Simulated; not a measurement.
All-electron atom: Ra in [Rn] 7s2.

Method: Dirac Kohn-Sham, LDA (Slater exchange, Perdew-Wang correlation), spin-unpolarised, spherical densities, point nucleus; computed with a radial shooting solver on a logarithmic mesh with Libxc functionals.

Energy parts (eV):
part                       energy
total                  -681301.98
kinetic                 817043.01
electron-nucleus      -1743846.74
Hartree                 257167.65
exchange-correlation    -11665.90

Orbitals (lengths in bohr, moments of r in powers of bohr; <r^-3> diverges for s and p1/2; r(max) is where P^2 peaks; r(90%) holds 90 % of the orbital's charge):
| orbital | occ. | eigenvalue (eV) | <r^-3> | <1/r> | r(max) | r(90%) | small-component weight |
|---|---|---|---|---|---|---|---|
| 1s1/2 | 2 | -103944.8 | - | 113.7 | 0.008776 | 0.0268 | 1.15e-01 |
| 2s1/2 | 2 | -19083.79 | - | 28.47 | 0.05189 | 0.0953 | 2.69e-02 |
| 2p1/2 | 2 | -18376.37 | - | 28.38 | 0.03743 | 0.0829 | 2.70e-02 |
| 2p3/2 | 4 | -15302.89 | 30060 | 21.64 | 0.04587 | 0.0957 | 2.32e-02 |
| 3s1/2 | 2 | -4732.250 | - | 10.39 | 0.1462 | 0.232 | 9.15e-03 |
| 3p1/2 | 2 | -4411.226 | - | 10.30 | 0.1357 | 0.224 | 9.10e-03 |
| 3p3/2 | 4 | -3711.701 | 7310 | 8.519 | 0.1526 | 0.248 | 7.99e-03 |
| 3d3/2 | 4 | -3194.561 | 1295 | 8.424 | 0.1177 | 0.223 | 7.88e-03 |
| 3d5/2 | 6 | -3049.463 | 1022 | 8.050 | 0.1222 | 0.229 | 7.60e-03 |
| 4s1/2 | 2 | -1159.766 | - | 4.444 | 0.3265 | 0.493 | 3.26e-03 |
| 4p1/2 | 2 | -1017.374 | - | 4.333 | 0.3229 | 0.498 | 3.16e-03 |
| 4p3/2 | 4 | -839.0257 | 1877 | 3.717 | 0.3564 | 0.548 | 2.73e-03 |
| 4d3/2 | 4 | -609.6971 | 308.4 | 3.533 | 0.3451 | 0.561 | 2.52e-03 |
| 4d5/2 | 6 | -576.5797 | 237.0 | 3.401 | 0.3549 | 0.577 | 2.41e-03 |
| 4f5/2 | 6 | -276.0563 | 56.32 | 3.112 | 0.3055 | 0.602 | 2.07e-03 |
| 4f7/2 | 8 | -267.8214 | 52.99 | 3.062 | 0.3099 | 0.610 | 2.03e-03 |
| 5s1/2 | 2 | -241.4138 | - | 1.932 | 0.6891 | 1.04 | 9.90e-04 |
| 5p1/2 | 2 | -188.3607 | - | 1.818 | 0.7134 | 1.10 | 8.99e-04 |
| 5p3/2 | 4 | -148.9590 | 411.9 | 1.591 | 0.7867 | 1.21 | 7.56e-04 |
| 5d3/2 | 4 | -72.1621 | 52.95 | 1.353 | 0.8682 | 1.44 | 5.68e-04 |
| 5d5/2 | 6 | -66.5841 | 40.03 | 1.304 | 0.8938 | 1.48 | 5.37e-04 |
| 6s1/2 | 2 | -34.9567 | - | 0.7870 | 1.517 | 2.39 | 2.19e-04 |
| 6p1/2 | 2 | -20.9050 | - | 0.6818 | 1.684 | 2.78 | 1.67e-04 |
| 6p3/2 | 4 | -15.2058 | 57.12 | 0.5895 | 1.896 | 3.18 | 1.29e-04 |
| 7s1/2 | 2 | -3.4181 | - | 0.2670 | 4.029 | 6.86 | 2.65e-05 |

The highest occupied level is 7s1/2 at -3.418 eV. Summed over all electrons, <r^2> = 108.7 bohr^2, which gives a Langevin (diamagnetic) susceptibility term of -86.1 x 10^-6 cm^3/mol. The density falls to 0.001 e/bohr^3 at r = 5.49 bohr.

Time and hardware: the calculation behind this took 0.26 s on one thread (processor not recorded).
